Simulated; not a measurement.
The gradient vanishes at this geometry of C2H8AlN.

```xyz
12

C     -0.4804     1.3256    -0.0123
N      0.0773    -0.0172     0.0249
C     -0.8713    -1.0243    -0.4239
Al     1.7432    -0.3886     0.5625
H     -1.3739     1.4127     0.6357
H      0.2604     2.0618     0.3314
H     -0.7922     1.6079    -1.0365
H     -1.7811    -1.0355     0.2070
H     -0.4195    -2.0260    -0.3847
H     -1.1992    -0.8384    -1.4649
H      2.1890    -1.9184     0.5385
H      2.6478     0.8401     1.0222
```
Charge 0, spin multiplicity 1.

**Question.** Is this stationary point a minimum or a saddle point for PBE/def2-TZVP, restricted as run? Give the evidence from the Hessian.

**Answer.** Minimum. Vibrational wavenumbers (cm⁻¹): 208, 210, 239, 276, 294, 345, 522, 550, 618, 744, 988, 1048 (the lowest ones).
